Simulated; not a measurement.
Reaction (ligand exchange at a B–C bond): `CBC` + `NC=[Se]` → `CBNC=[Se]` + CH₄

Computed with an electronic-structure code on PBE0-D4/def2-TZVP structures; ΔE is electronic, products minus reactants. CBS: MP2 limit from def2 TZ/QZ plus the TZ coupled-cluster correction, frozen cores. This one scheme is used for every species. Functionals use def2-TZVPP. For Se outer-core shells are correlated without core-valence functions, which leaves a few kJ/mol of doubt a bond. Scalar relativity is left out up to krypton. Each species was taken in one conformer, which may not be the lowest.

```json
{"level": "r2SCANh-D4", "ΔE (kcal/mol)": "-27.5", "difference from CCSD(T)/CBS": "1.6"}
{"level": "CAM-B3LYP-D4", "ΔE (kcal/mol)": "-28.2", "difference from CCSD(T)/CBS": "0.9"}
{"level": "B2PLYP", "ΔE (kcal/mol)": "-28.6", "difference from CCSD(T)/CBS": "0.5"}
{"level": "CCSD/def2-SVP", "ΔE (kcal/mol)": "-31.2", "difference from CCSD(T)/CBS": "-2.1"}
{"level": "CCSD(T)/def2-SVP", "ΔE (kcal/mol)": "-32.1", "difference from CCSD(T)/CBS": "-3.0"}
{"level": "SCS-MP2/def2-TZVPP", "ΔE (kcal/mol)": "-29.6", "difference from CCSD(T)/CBS": "-0.5"}
{"level": "CCSD/def2-TZVPP", "ΔE (kcal/mol)": "-28.9", "difference from CCSD(T)/CBS": "0.2"}
{"level": "HF/def2-QZVPP", "ΔE (kcal/mol)": "-26.8", "difference from CCSD(T)/CBS": "2.3"}
{"level": "MP2/CBS(def2)", "ΔE (kcal/mol)": "-29.4", "difference from CCSD(T)/CBS": "-0.3"}
{"level": "CCSD/CBS(def2)", "ΔE (kcal/mol)": "-28.4", "difference from CCSD(T)/CBS": "0.7"}
{"level": "CCSD(T)/CBS", "ΔE (kcal/mol)": "-29.1", "difference from CCSD(T)/CBS": "0"}
```

Task: What do rigid-rotor, harmonic-oscillator terms from PBE0-D4/def2-TZVP frequencies (298.15 K, 1 bar) make of the CCSD(T)/CBS value? (Best estimate.)

Result: The calculation gave: ΔZPE = +0.7 kcal/mol, ΔH = -28.2 kcal/mol, ΔS = -32 J/(mol·K), ΔG = -26.0 kcal/mol.

Largest T1 diagnostic among the species: 0.017.

The D4 term adds −1.1 kcal/mol with B3LYP and −0.6 kcal/mol with PBE0; it sums over pairs of atoms, weighted by their polarisabilities, and B3LYP, whose exchange is more repulsive, gets the larger term. At CCSD(T), def2-SVP lies −3.0 kcal/mol from the extrapolated value and def2-TZVPP −0.6 kcal/mol. In def2-TZVPP, CCSD(T) changes the Hartree–Fock value by −2.8 kcal/mol (the triples alone add −0.7 kcal/mol) and MP2 changes it by −3.1 kcal/mol.

B3LYP here is the variant with VWN-RPA as its local correlation; programs differ in this.

CCSD(T)/CBS has its own doubt, a few kJ/mol and more with outer-core shells, so smaller differences from it don't rank the levels.

Wall-clock times of runs on species here (5 to 11 atoms): CCSD(T)/def2-SVP single point (4 runs), 0.2 to 37 s each on 2 to 4 threads; CAM-B3LYP-D4/def2-TZVPP single point (4 runs), 0.35 to 15 s each on 2 to 4 threads; r2SCANh-D4/def2-TZVPP single point (4 runs), 0.7 to 13 s each on 2 to 4 threads; CCSD(T)/def2-QZVPP single point, 4.8 s on 2 threads; MP2/def2-QZVPP single point (3 runs), 12 to 31 s each on 2 to 4 threads; PBE0-D4/def2-TZVP vibrational analysis (4 runs), 1.7 s to 7.5 min each on 2 to 4 threads. They ran on Arm Neoverse V1 or Arm Neoverse V2 (where recorded). Some hosts were shared, and the program was a development build.
